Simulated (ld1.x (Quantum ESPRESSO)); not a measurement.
LDA (PZ) ultrasoft dataset for Pd, scalar-relativistic all-electron reference.

ld1.x (Quantum ESPRESSO) 7.5 input, shortened:

```
&input
   title='Pd', zed=46., rel=1, dft='PZ', iswitch=3,
   config='[Kr] 4d10 5s0 5p0'
 /
 &inputp
   pseudotype=3, tm=.true., lloc=-1, rcloc=1.85,
   nlcc=.true., rcore=1.30,
   which_augfun='PSQ', rmatch_augfun=1.50
 /
6
4S  1  0   2.00   0.00  1.35  1.60  0.0
5S  2  0   0.00   0.00  1.35  1.60  0.0
4P  2  1   6.00   0.00  1.40  1.55  0.0
5P  3  1   0.00   0.00  1.40  1.55  0.0
4D  3  2  10.00   0.00  1.65  1.85  0.0
4D  3  2   0.00   1.40  1.65  1.85  0.0
 &test
   configts(1)='4s2 4p6 4d10 5s0 5p0'
 /
```

All-electron outer shells of the reference configuration (LDA (PZ), scalar-relativistic, ld1.x):

```csv
shell,level (eV),outermost node (bohr),outermost maximum (bohr)
3p,-515.83,0.15,0.34
3d,-325.96,–,0.28
4s,-85.44,0.45,0.85
4p,-51.36,0.46,0.91
4d,-4.31,0.45,1.10
5s,-3.62,1.15,2.64
5p,-0.36,1.31,4.09
```

Is the overlap operator S = 1 + Σ q|β⟩⟨β| positive definite (Bessel basis up to 400 Ry)?

No: its lowest eigenvalue is -0.711, in the s channel, so the generalised eigenproblem breaks down once the basis is large enough.

Tests: 4s2 4p6 4d9 5s0 5p0; 4s2 4p6 4d8 5s0 5p0; 4s2 4p6 4d7 5s0 5p0; 4s2 4p6 4d6 5s0 5p0; 4s2 4p5 4d10 5s0 5p0; 4s2 4p6 4d8 5s1 5p0; 4s1 4p6 4d10 5s0 5p0. Which has the largest error in its energy relative to the reference configuration, and how large is it?

4s2 4p6 4d8 5s1 5p0, with -9944 meV (all-electron minus pseudo) on +13.80 eV.

The ghost test of this file was not conclusive. Its overlap operator is not positive definite in a basis up to 400 Ry (lowest eigenvalue s -0.71), so the file is unfit for use: the generalised eigenproblem breaks down once the basis is large enough, and its test numbers describe a broken file.

The run behind this needed 2.4 s of wall time on one thread (processor not recorded).
